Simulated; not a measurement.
Input (PBE0/def2-QZVPP): A basis named .json is the Basis Set Exchange file of that set.

Input:
```yaml
crystal:
  periodic: [false, false, false]
  atoms:
    - {symbol: C, position_ang: [-2.27486008, -0.51736437, -1.03478591]}
    - {symbol: C, position_ang: [-1.64988732, 0.21539019, 0.16517997]}
    - {symbol: C, position_ang: [-0.34875673, -0.35784894, 0.59890388]}
    - {symbol: C, position_ang: [0.93184616, 0.37681533, 0.44359211]}
    - {symbol: C, position_ang: [1.35612331, 0.52540917, -1.02466243]}
    - {symbol: O, position_ang: [1.92803086, -0.32468170, 1.19068545]}
    - {symbol: H, position_ang: [-2.43113331, -1.57270680, -0.80410268]}
    - {symbol: H, position_ang: [-3.24118476, -0.08177839, -1.29837853]}
    - {symbol: H, position_ang: [-1.62453084, -0.46209101, -1.90931701]}
    - {symbol: H, position_ang: [-2.36666892, 0.17968772, 0.99588294]}
    - {symbol: H, position_ang: [-1.52729365, 1.27438447, -0.08216508]}
    - {symbol: H, position_ang: [-0.29817783, -1.37757272, 0.96022045]}
    - {symbol: H, position_ang: [0.80928359, 1.39243189, 0.85813628]}
    - {symbol: H, position_ang: [2.28373772, 1.10090834, -1.10074810]}
    - {symbol: H, position_ang: [0.59173285, 1.05150471, -1.59898499]}
    - {symbol: H, position_ang: [1.51362120, -0.45833453, -1.46863825]}
    - {symbol: H, position_ang: [2.77957512, 0.09661156, 1.03324575]}
basis:
  gaussian:
    orbitals: def2-QZVPP.json
hamiltonian:
  xc: {name: PBE0}
magnetization: {spin_polarized: true, initial_magnetization: 1}
```

End of the output:

```
integrals: 1.30 GiB planned
1739 factors; their error is unknown
0.86 GiB of the device are held for the grids
5.96 GiB of device memory are held for the factors and their scratch space
mean field: 9.82 GiB planned
mean field evaluation 1: about -7390.7167 eV, gradient 5.6e1 eV
mean field evaluation 2: about -7383.4832 eV, gradient 6.8e1 eV
mean field evaluation 4: about -7404.5734 eV, gradient 4.0e0 eV
mean field evaluation 8: about -7404.6296 eV, gradient 1.1e-1 eV
mean field evaluation 16: about -7404.6258 eV, gradient 8.1e-4 eV
mean field -7404.62584710 eV, -272.1149808451 hartree, gradient 5.8e-5 eV, S^2 0.755268; 0 other end points of the search recorded, 0 dependent functions left out
reference -7404.62589154 eV, -272.1149824784 hartree; 25, 24 occupied and 647, 648 virtual orbitals, 1739 factors
Total energy: -7404.62589154 eV, -272.1149824784 hartree
```
